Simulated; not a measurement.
Species: Ra2+. Configuration: [Rn].

All-electron calculation, scalar-relativistic Kohn-Sham, PBEsol, spin-polarised, spherical densities, point nucleus. Program: a radial shooting solver on a logarithmic mesh with Libxc functionals.

Energy parts (eV):
total: -679398.50
kinetic: 786039.37
electron-nucleus: -1708494.66
Hartree: 254749.71
exchange-correlation: -11692.93

Orbitals (lengths in bohr, moments of r in powers of bohr):
1s: occ. 2; eigenvalue (eV) -104222.3; <1/r> 113.8; <r> 0.01455; <r^2> 0.0002958
2s: occ. 2; eigenvalue (eV) -19164.04; <1/r> 26.77; <r> 0.06117; <r^2> 0.004448
2p: occ. 6; eigenvalue (eV) -16143.22; <1/r> 22.83; <r> 0.05640; <r^2> 0.003897
3s: occ. 2; eigenvalue (eV) -4762.912; <1/r> 9.892; <r> 0.1578; <r^2> 0.02852
3p: occ. 6; eigenvalue (eV) -3914.754; <1/r> 8.771; <r> 0.1611; <r^2> 0.03014
3d: occ. 10; eigenvalue (eV) -3130.006; <1/r> 8.180; <r> 0.1463; <r^2> 0.02502
4s: occ. 2; eigenvalue (eV) -1177.550; <1/r> 4.297; <r> 0.3439; <r^2> 0.1334
4p: occ. 6; eigenvalue (eV) -900.1591; <1/r> 3.815; <r> 0.3688; <r^2> 0.1544
4d: occ. 10; eigenvalue (eV) -604.5674; <1/r> 3.443; <r> 0.3843; <r^2> 0.1701
4f: occ. 14; eigenvalue (eV) -285.0043; <1/r> 3.086; <r> 0.3877; <r^2> 0.1772
5s: occ. 2; eigenvalue (eV) -254.8795; <1/r> 1.894; <r> 0.7312; <r^2> 0.5977
5p: occ. 6; eigenvalue (eV) -171.9907; <1/r> 1.635; <r> 0.8255; <r^2> 0.7652
5d: occ. 10; eigenvalue (eV) -81.5868; <1/r> 1.322; <r> 0.9957; <r^2> 1.129
6s: occ. 2; eigenvalue (eV) -47.3273; <1/r> 0.7821; <r> 1.667; <r^2> 3.107
6p: occ. 6; eigenvalue (eV) -28.7002; <1/r> 0.6218; <r> 2.058; <r^2> 4.753

The highest occupied level is 6p at -28.700 eV. The density falls to 0.001 e/bohr^3 at r = 3.91 bohr.

Time and hardware: the calculation behind this took 0.44 s of wall time on one thread (processor not recorded).
